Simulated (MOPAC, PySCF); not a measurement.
C3H6Si, SMILES `C=C=C[SiH3]`, neutral singlet in the gas phase. 

Cartesian coordinates (Å):
```xyz
10

C     -2.0688    -0.4442    -0.6480
C     -0.9687    -0.4274     0.0611
C      0.1504    -0.3847     0.7404
Si     1.6354     0.5782     0.1346
H     -2.2421    -1.2105    -1.4066
H     -2.8512     0.3029    -0.4974
H      0.2148    -0.9296     1.6904
H      2.8111    -0.3329    -0.0353
H      1.3032     1.2204    -1.1705
H      2.0159     1.6282     1.1317
```
Charge 0, multiplicity 1.

All levels are single points at this geometry (PBE-D3(BJ)/def2-TZVP); Pople sets use spherical d functions. Orbital energies aren't observables, and empty levels follow the basis.

PM7 in MOPAC gives HOMO (eV) = -10.04.

Q: Estimate the HOMO (eV) from each of these levels: PBE-D3(BJ)/def2-TZVP in PySCF; B3LYP/6-311+G** in PySCF; B3LYP/6-31G* in PySCF; B3LYP/LANL2DZ in PySCF; BP86/6-31G* in PySCF; SVWN5/6-31G* in PySCF; HF/3-21G in PySCF; HF/6-31G* in PySCF; HF/STO-3G in PySCF; AM1 in MOPAC; PM3 in MOPAC; PM6 in MOPAC.

A: 
```tsv
level	HOMO (eV)
PBE-D3(BJ)/def2-TZVP in PySCF	-6.39
B3LYP/6-311+G** in PySCF	-7.33
B3LYP/6-31G* in PySCF	-7.02
B3LYP/LANL2DZ in PySCF	-7.20
BP86/6-31G* in PySCF	-6.19
SVWN5/6-31G* in PySCF	-6.21
HF/3-21G in PySCF	-9.98
HF/6-31G* in PySCF	-9.93
HF/STO-3G in PySCF	-7.99
AM1 in MOPAC	-9.88
PM3 in MOPAC	-9.59
PM6 in MOPAC	-9.89
```
